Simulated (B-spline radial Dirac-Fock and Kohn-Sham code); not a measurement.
Subshell cross sections of Cm, photon energy 462 eV

System: neutral curium, [Rn] 5f6 6d1 7s2 7p1 (not the ground configuration).

Input of the calculation (task.json; shells as n, l, electrons):

```json
{"items": [{
  "Z": 96,
  "q": 0,
  "cfg": [[1, 0, 2], [2, 0, 2], [2, 1, 6], [3, 0, 2], [3, 1, 6], [3, 2, 10], [4, 0, 2], [4, 1, 6], [4, 2, 10], [4, 3, 14], [5, 0, 2], [5, 1, 6], [5, 2, 10], [5, 3, 6], [6, 0, 2], [6, 1, 6], [6, 2, 1], [7, 0, 2], [7, 1, 1]],
  "A": 247,
  "rrms": 5.8153,
  "do": ["binding", "quiet", "photo", "scan"],
  "hv": [21.22, 40.81, 80, 462.0, 1000, 1253.6, 1486.9, 4720.0, 9930.0, 15000, 34300.0, 61600.0, 66800.0, 80000, 176000.0, 188000.0]
}]}
```

Run with: `python xray_run.py task.json out`

Method: the independent-particle Dirac-Slater model, thresholds from Dirac-Fock. Computed with a B-spline atomic structure program. The asymmetry parameter β is from the dipole term alone. Kinetic energies are from the vacuum level. Open shells are spread statistically over j, without multiplet splitting.

The last column is dσ/dΩ = σ/(4π) · [1 + β P₂(cos θ)] at θ = 0° from the polarisation vector of linearly polarised light.

```
subshell  electrons  binding (eV)  kinetic (eV)  σ (kb)      β  dσ/dΩ (kb/sr)
      5s          2         407.3         54.67    41.5   0.38           4.55
   5p1/2          2         332.1         129.9    41.9   0.31           4.37
   5p3/2          4         259.5         202.5     162  -0.14           11.1
   5d3/2          4         146.2         315.8    91.3  -0.66           2.47
   5d5/2          6         135.2         326.8       ?      ?              ?
   5f5/2       2.57         17.83         444.2    88.4   0.28           8.99
   5f7/2       3.43         16.38         445.6     119   0.35           12.8
      6s          2         70.54         391.5    13.4   1.06           2.19
   6p1/2          2         45.48         416.5    8.44   0.04          0.700
   6p3/2          4         32.45         429.5    32.6   0.40           3.63
   6d3/2        0.4          7.80         454.2    1.08  -0.26         0.0640
   6d5/2        0.6          7.22         454.8    1.74   0.28          0.177
      7s          2          7.64         454.4    1.79   1.15          0.305
   7p1/2       0.33          4.39         457.6   0.112   0.09        0.00968
   7p3/2       0.67          3.53         458.5   0.324   0.45         0.0375
```

Q: What are σ and β for 5d5/2?

A: σ = 163 kb, the largest of all subshells and 21 % of the total, and β = -0.13, which gives dσ/dΩ = 11.3 kb/sr.
